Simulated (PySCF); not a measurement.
Computed properties of Ga(F)2(vinyl) (C2H3F2Ga), SMILES C=[CH][Ga]([F])[F]

Ga(F)2(vinyl) (C2H3F2Ga), SMILES [F][Ga]([CH]=C)[F]. Geometry: B3LYP-D3(BJ)/def2-SVP. The values are those of a single conformer. All values are computed for the isolated molecule unless a solvent is named; none is compared with measurement here.

**Structure.** The optimised structure has Cs symmetry. All 18 harmonic modes at B3LYP-D3(BJ)/def2-SVP (PySCF) are real, so it is a minimum. With heavy atoms numbered as in [Ga:1]([F:2])([F:3])[CH:4]=[CH2:5], the shortest bond between them is C4–C5 at 1.341 Å and the longest Ga1–C4 at 1.931 Å.

**Vibrations.** The strongest infrared lines (harmonic, unscaled, degenerate partners summed) lie at 703 cm⁻¹ (82 km/mol, F 71 %, Ga 22 %), 723 cm⁻¹ (79 km/mol, F 73 %, Ga 27 %), 488 cm⁻¹ (37 km/mol, H 67 %, C 29 %). The softest mode is at 81 cm⁻¹ and the zero-point energy is 28.9 kcal/mol.

**Electronic structure.** ωB97X/def2-TZVP (PySCF) places the frontier levels at -11.28 and 0.30 eV, a gap of 11.58 eV, and gives a dipole moment of 3.66 D and a mean polarisability of 46.2 bohr³. PBE/def2-TZVP (PySCF) at the same geometry gives -7.75 and -2.66 eV, so its gap is 6.49 eV narrower. An orbital gap is neither the optical nor the fundamental gap.

**Excitations.** TDA-ωB97X/def2-SVPD (PySCF) has S1 at 6.38 eV (194 nm, f = 0.011, weak); the most intense of the 10 singlets computed lies at 7.15 eV (f = 0.37). T1 (TDA) is at 4.20 eV, 2.18 eV under S1. TDA-PBE/def2-SVPD (PySCF) puts S1 at 5.59 eV. No vertical singlet excitation falls in the visible range (under 3.1 eV).

**NMR.** GIAO shifts at B3LYP/pcSseg-1 (PySCF) (non-relativistic, atoms alike by connectivity averaged): ¹³C from 137.1 to 159.8 ppm against TMS; ¹H from 6.4 to 7.1 ppm against TMS; ¹⁹F at -163.2 ppm against CFCl3.
